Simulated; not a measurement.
Steps of a relaxation of CH$_{4}$FO$_{2}$Si, SMILES `[CH2][Si](O)(O)F` radical with UKS PBE0-D4/def2-TZVP.

```sh
$ dft run in.yaml --threads 4 --pin off --events-out ev --progress --plain --max-ram 10444MiB
```

```yaml
crystal:
  periodic: [false, false, false]
  atoms:
    - {symbol: C, position_ang: [-0.332085, 0.786326, -1.278323]}
    - {symbol: Si, position_ang: [0.227153, -0.020605, 0.273460]}
    - {symbol: O, position_ang: [1.404563, -1.125488, -0.097524]}
    - {symbol: O, position_ang: [-0.951588, -0.849206, 1.122387]}
    - {symbol: F, position_ang: [0.784120, 1.154194, 1.274297]}
    - {symbol: H, position_ang: [-0.604458, 1.853729, -1.328110]}
    - {symbol: H, position_ang: [-0.454722, 0.222968, -2.218137]}
    - {symbol: H, position_ang: [1.587878, -1.771756, 0.607142]}
    - {symbol: H, position_ang: [-1.572561, -0.296562, 1.627708]}
basis:
  gaussian: {orbitals: def2-TZVP}
magnetization: {spin_polarized: true, initial_magnetization: 1}
hamiltonian: {xc: pbe0, dispersion: d4}
relax: {f_tol: 0.005, max_steps: 150}
```

Positions (Å) and forces (eV/Å) along the path, 13 of 13 steps:

```xyz
9
step=1 energy=-15786.4177 eV
C    -0.332    0.786   -1.278   -0.114    0.136   -0.198
Si    0.227   -0.021    0.273    0.284   -0.177    0.732
O     1.405   -1.125   -0.098   -0.640    0.303    0.789
O    -0.952   -0.849    1.122    0.360    0.960   -0.202
F     0.784    1.154    1.274   -0.461   -0.965   -0.829
H    -0.604    1.854   -1.328    0.165   -0.593    0.033
H    -0.455    0.223   -2.218    0.077    0.302    0.527
H     1.588   -1.772    0.607   -0.115    0.426   -0.506
H    -1.573   -0.297    1.628    0.444   -0.391   -0.346
9
step=2 energy=-15786.4867 eV
C    -0.335    0.782   -1.271   -0.008    0.018   -0.020
Si    0.222   -0.023    0.271    0.223   -0.083    0.509
O     1.393   -1.115   -0.093   -0.421    0.307    0.341
O    -0.942   -0.844    1.116    0.333    0.476   -0.234
F     0.770    1.142    1.258   -0.277   -0.582   -0.502
H    -0.591    1.839   -1.321    0.041   -0.160    0.008
H    -0.449    0.227   -2.201    0.012    0.083    0.135
H     1.574   -1.757    0.602    0.004    0.080   -0.169
H    -1.554   -0.297    1.621    0.093   -0.138   -0.070
9
step=3 energy=-15786.5113 eV
C    -0.330    0.779   -1.265   -0.018   -0.017   -0.015
Si    0.222   -0.024    0.272    0.039   -0.010   -0.004
O     1.384   -1.101   -0.083   -0.013   -0.010    0.080
O    -0.930   -0.834    1.105   -0.037    0.075    0.005
F     0.758    1.126    1.243    0.016    0.034    0.007
H    -0.585    1.831   -1.314    0.000    0.022   -0.013
H    -0.453    0.225   -2.189   -0.005    0.006   -0.020
H     1.564   -1.752    0.599    0.046   -0.035   -0.060
H    -1.541   -0.297    1.613   -0.029   -0.065    0.020
9
step=4 energy=-15786.5113 eV rejected
C    -0.330    0.771   -1.269    0.034    0.026    0.118
Si    0.225   -0.022    0.273   -0.023    0.008   -0.014
O     1.406   -1.084   -0.056   -0.068    0.244   -0.232
O    -0.929   -0.834    1.101    0.009    0.007   -0.001
F     0.732    1.153    1.228    0.041    0.026    0.043
H    -0.549    1.832   -1.306   -0.020    0.038   -0.058
H    -0.481    0.227   -2.190   -0.021   -0.048   -0.103
H     1.553   -1.778    0.579    0.079   -0.273    0.232
H    -1.538   -0.310    1.623   -0.031   -0.027    0.015
9
step=5 energy=-15786.5136 eV
C    -0.332    0.776   -1.266    0.009    0.007    0.016
Si    0.223   -0.021    0.275   -0.003   -0.013   -0.013
O     1.392   -1.092   -0.072   -0.018   -0.003    0.042
O    -0.931   -0.832    1.105    0.009    0.045   -0.007
F     0.751    1.138    1.240    0.013    0.014    0.006
H    -0.572    1.832   -1.317   -0.002    0.007   -0.012
H    -0.461    0.225   -2.190   -0.006   -0.010   -0.014
H     1.562   -1.768    0.588    0.023   -0.011   -0.031
H    -1.545   -0.306    1.620   -0.025   -0.035    0.015
9
step=6 energy=-15786.5138 eV
C    -0.329    0.781   -1.258   -0.048   -0.038   -0.076
Si    0.224   -0.016    0.281    0.059    0.043    0.064
O     1.393   -1.087   -0.067   -0.026    0.019   -0.006
O    -0.925   -0.828    1.114    0.039   -0.024   -0.023
F     0.765    1.153    1.227   -0.015   -0.038    0.038
H    -0.549    1.840   -1.327    0.009    0.006    0.008
H    -0.484    0.215   -2.170   -0.007    0.011   -0.021
H     1.572   -1.774    0.577    0.000   -0.013    0.009
H    -1.578   -0.330    1.605   -0.010    0.034    0.008
9
step=7 energy=-15786.5149 eV
C    -0.333    0.776   -1.259   -0.006   -0.003   -0.011
Si    0.227   -0.014    0.284    0.002   -0.013   -0.004
O     1.398   -1.082   -0.065    0.001   -0.002    0.003
O    -0.923   -0.830    1.112    0.003    0.004   -0.004
F     0.759    1.149    1.240   -0.001    0.003    0.004
H    -0.534    1.839   -1.329   -0.001    0.014   -0.004
H    -0.504    0.212   -2.170    0.001   -0.001    0.012
H     1.575   -1.773    0.576   -0.001    0.001    0.002
H    -1.577   -0.324    1.596    0.001   -0.003    0.002
9
step=8 energy=-15786.5150 eV
C    -0.333    0.777   -1.259    0.000    0.012    0.003
Si    0.227   -0.014    0.283   -0.002    0.006    0.000
O     1.400   -1.080   -0.064    0.001   -0.001    0.000
O    -0.922   -0.832    1.109    0.001   -0.002    0.000
F     0.756    1.149    1.242    0.001   -0.001   -0.001
H    -0.521    1.843   -1.335    0.004   -0.010    0.000
H    -0.519    0.209   -2.164   -0.003   -0.002   -0.005
H     1.576   -1.771    0.577   -0.001    0.001    0.001
H    -1.577   -0.328    1.594    0.000   -0.002    0.002
9
step=9 energy=-15786.5150 eV
C    -0.334    0.778   -1.259   -0.001    0.021    0.001
Si    0.227   -0.013    0.284   -0.001    0.014    0.004
O     1.404   -1.075   -0.061    0.005    0.001   -0.009
O    -0.922   -0.837    1.105   -0.004   -0.005    0.003
F     0.751    1.151    1.245   -0.002   -0.005   -0.006
H    -0.493    1.849   -1.345    0.006   -0.033    0.001
H    -0.546    0.205   -2.155   -0.001    0.008    0.002
H     1.578   -1.768    0.578   -0.001   -0.002    0.006
H    -1.578   -0.337    1.591    0.000    0.001    0.000
9
step=10 energy=-15786.5151 eV
C    -0.334    0.778   -1.259   -0.002    0.013   -0.007
Si    0.227   -0.013    0.284   -0.004    0.011    0.002
O     1.406   -1.074   -0.060    0.004   -0.003   -0.002
O    -0.922   -0.839    1.104   -0.002   -0.002    0.002
F     0.748    1.151    1.245    0.000   -0.003   -0.004
H    -0.481    1.850   -1.348    0.004   -0.026    0.003
H    -0.558    0.205   -2.152    0.001    0.009    0.009
H     1.580   -1.766    0.580   -0.001    0.002    0.000
H    -1.578   -0.339    1.590    0.001   -0.001   -0.002
9
step=11 energy=-15786.5151 eV
C    -0.334    0.778   -1.259   -0.009    0.002   -0.008
Si    0.227   -0.013    0.284    0.000   -0.001   -0.001
O     1.408   -1.072   -0.059    0.001   -0.001    0.002
O    -0.921   -0.841    1.102    0.000    0.001    0.000
F     0.746    1.152    1.246    0.001    0.000   -0.001
H    -0.466    1.851   -1.351    0.003   -0.010   -0.001
H    -0.575    0.204   -2.148    0.005    0.009    0.011
H     1.583   -1.763    0.582    0.000    0.001   -0.001
H    -1.580   -0.343    1.587    0.000   -0.001   -0.001
9
step=12 energy=-15786.5151 eV rejected
C    -0.338    0.778   -1.258    0.008    0.000   -0.017
Si    0.225   -0.013    0.284   -0.003   -0.010    0.003
O     1.409   -1.070   -0.059   -0.004    0.003    0.004
O    -0.921   -0.844    1.102    0.005    0.002   -0.002
F     0.744    1.152    1.245    0.001    0.001    0.003
H    -0.448    1.853   -1.356   -0.006   -0.002   -0.001
H    -0.587    0.204   -2.144   -0.002    0.006    0.011
H     1.586   -1.759    0.583    0.002   -0.002   -0.001
H    -1.582   -0.348    1.585   -0.001    0.001    0.000
9
step=13 energy=-15786.5151 eV
C    -0.335    0.778   -1.259   -0.002    0.002   -0.005
Si    0.227   -0.013    0.284    0.000   -0.002    0.001
O     1.409   -1.071   -0.059   -0.001    0.001    0.002
O    -0.921   -0.843    1.102    0.001    0.000   -0.001
F     0.745    1.152    1.245    0.001    0.000    0.000
H    -0.458    1.852   -1.353    0.000   -0.004    0.000
H    -0.581    0.204   -2.145    0.001    0.003    0.004
H     1.584   -1.761    0.583    0.001    0.000   -0.001
H    -1.581   -0.345    1.585    0.000    0.000   -0.001
```

Run time 44 s (4 threads of an Arm Neoverse V2 on a shared host); peak host memory 0.53 GiB.
